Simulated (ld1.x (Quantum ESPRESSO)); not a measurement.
# osmium (Os): excitation energies, all-electron against PAW

* Element: osmium
* Generator: ld1.x (Quantum ESPRESSO) 7.5
* Type: PAW
* Functional: PBEsol
* Relativity: scalar-relativistic
* Frozen core: [Kr] 4d10 4f14
* Valence charge: 16
* Reference configuration: 5s2 5p6 5d6 6s2 6p0
* Partial waves: 5s (bound): rcut 1.30, rcutus 1.50 bohr; 6s (bound): rcut 1.30, rcutus 1.50 bohr; 5p (bound): rcut 1.55, rcutus 1.75 bohr; 6p (bound, empty): rcut 1.55, rcutus 1.75 bohr; 5d (bound): rcut 1.95, rcutus 2.55 bohr; 5d channel at 4.9 Ry: rcut 1.95, rcutus 2.55 bohr
* Local potential: all-electron potential smoothed inside 1.50 bohr (lloc = -1)
* Core correction: a·sin(br)/r model core inside 1.25 bohr
* Augmentation charge: BESSEL, radius 0.90 bohr

Energies are relative to the spin-unpolarised reference configuration 5s2 5p6 5d6 6s2 6p0; without spin polarisation the order of configurations can differ from experiment.

Its overlap operator is not positive definite in a basis up to 400 Ry (lowest eigenvalue p -0.02), so the file is unfit for use: the generalised eigenproblem breaks down once the basis is large enough, and its test numbers describe a broken file.

| valence configuration | charge | ΔE all-electron (eV) | error AE − PS (meV) |
| --- | --- | --- | --- |
| 5s2 5p6 5d6 6s1 6p0 | +1 | 9.624 | -3.0 |
| 5s2 5p6 5d6 6s0 6p0 | +2 | 26.563 | -6.4 |
| 5s2 5p6 5d5 6s0 6p0 | +3 | 55.442 | -4.2 |
| 5s2 5p5 5d6 6s2 6p0 | +1 | 56.950 | -78 |
| 5s2 5p6 5d6 6s0 6p1 | +1 | 15.840 | -4.2 |
| 5s2 5p6 5d5 6s2 6p1 | 0 | 6.150 | +17 |
| 5s2 5p6 5d4 6s0 6p0 | +4 | 96.951 | -20 |

ld1.x printed “convergence not achieved” for 2 of the counted tests; their residual had stalled under 1e-8, short of the target of 1e-14.

The ghost test of this file was not conclusive.

Time and hardware: the calculation behind this took 8.2 s of wall time on one thread (processor not recorded).
